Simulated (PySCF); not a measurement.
Choosing a basis for TDDFT

Compound: C6H5F.
SMILES: `CC#CC1=C(F)C1`

TDDFT with PBE0 (PySCF), vertical singlets, core orbitals frozen in the response, spherical d and f functions. Isolated species at its PBE0-D3(BJ)/def2-SVP geometry, gas phase.

| basis | functions | diffuse | S1 (eV) | S2 (eV) | S3 (eV) | S4 (eV) | S5 (eV) | LUMO (eV) | α (au) |
| --- | --- | --- | --- | --- | --- | --- | --- | --- | --- |
| 6-31G* | 108 | no | 5.15 | 5.30 | 5.62 | 7.10 | 7.24 | -0.28 | 65.4 |
| def2-SVP | 123 | no | 5.13 | 5.27 | 5.62 | 7.04 | 7.21 | -0.55 | 67.8 |
| 6-31+G* | 136 | yes | 5.11 | 5.22 | 5.47 | 5.90 | 6.35 | -0.62 | 73.3 |
| def2-SVPD | 183 | yes | 5.10 | 5.20 | 5.53 | 6.08 | 6.61 | -0.69 | 77.7 |
| aug-cc-pVDZ | 206 | yes | 5.10 | 5.17 | 5.39 | 5.56 | 5.99 | -0.65 | 79.3 |
| def2-TZVP | 247 | no | 5.10 | 5.19 | 5.51 | 6.75 | 6.96 | -0.62 | 75.7 |

Task: Compare the sets with the largest diffuse one.

Result: States are compared by their number. Against the largest diffuse basis here (aug-cc-pVDZ, itself not a converged limit), sets without diffuse functions differ by up to 0.05 eV in S1 and 1.25 eV in S5; the smaller diffuse sets differ by up to 0.02 and 0.62 eV. State by state, the largest deviation of a set without diffuse functions is S1 0.05, S2 0.13, S3 0.24, S4 1.53, S5 1.25 eV. The same number needn't mean the same state in each row. Against aug-cc-pVDZ the polarisability deviates by -17% in 6-31G*, -14% in def2-SVP, -8% in 6-31+G*, -2% in def2-SVPD, -5% in def2-TZVP. A single + in a Pople set puts diffuse functions on heavy atoms only.

Wall times with 12 atoms in the input: TDDFT PBE0/6-31G*, 12 s; TDDFT PBE0/6-31+G*, 20 s; TDDFT PBE0/def2-SVP, 20 s; TDDFT PBE0/aug-cc-pVDZ, 33 s; TDDFT PBE0/def2-TZVP, 49 s; TDDFT PBE0/def2-SVPD, 65 s. They ran on one thread of Arm Neoverse V1. This isn't a like-for-like benchmark. The hosts were shared, so the times are rough.
